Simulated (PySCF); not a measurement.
An unknown gives this computed stick spectrum. The calculation used TDDFT CAM-B3LYP/def2-SVPD, vertical, gas phase, core orbitals frozen in the response (PySCF 2.14.0, density-fitted response routines). Geometries: PBE0-D3(BJ)/def2-SVP, one conformer each. Relativistic effects are left out although some hold elements past zinc.

```tsv
state	E (eV)	f
S1	5.30	0.0048
S2	5.73	0.039
S3	6.79	0.012
S4	7.04	0.0012
S5	7.27	0.051
S6	7.39	0.017
S7	7.41	0.017
S8	7.49	0.058
S9	7.69	0.028
S10	7.98	0.220
```

Question: Which candidate is it?
A. `C#C[SiH2]P`
B. `CC[SiH2][SeH]`
C. `[SiH3][Si]([SiH3])([SiH3])[SiH3]`

Answer: B. Its S1, at 5.30 eV, is the lowest among the candidates; the nearest of the others has S1 at 5.86 eV. S1 is HOMO→LUMO (54%), HOMO→LUMO+1 (26%), HOMO→LUMO+2 (9%). Löwdin shares by element: HOMO selenium 76%, silicon 10%, hydrogen 6% or more; LUMO selenium 51%, hydrogen 19% or more, silicon 16%. At the same level the other candidates give, for their lowest levels:
- `C#C[SiH2]P`: 5.86 eV (f 0.000); 6.07 eV (f 0.063); 6.09 eV (f 0.003); 6.69 eV (f 0.012); 6.72 eV (f 0.058); T1 4.80 eV; HOMO -8.77, LUMO 0.60 eV
- `[SiH3][Si]([SiH3])([SiH3])[SiH3]`: 6.69 eV (f 0.000 summed over 3 states); 6.89 eV (f 0.021 summed over 3 states); 6.90 eV (f 0.001); 6.91 eV (f 0.001) [of 10 roots; the last level is left out, as the window may have cut its degenerate partner]; T1 6.05 eV; HOMO -9.21, LUMO 0.71 eV

Conformer computed: `[CH3:1][CH2:2][SiH2:3][SeH:4]`: C1–C2–Si3–Se4 179°, H–Se4–Si3–C2 -65°.
Triplets come from the Tamm–Dancoff approximation.

Timing: 3 timed runs behind this (TDDFT CAM-B3LYP/def2-SVPD; inputs of 9 to 17 atoms) needed 25 s to 7.2 min of wall time each, on one thread of Intel Xeon Platinum 8259CL (where recorded). Some hosts were shared with other jobs.
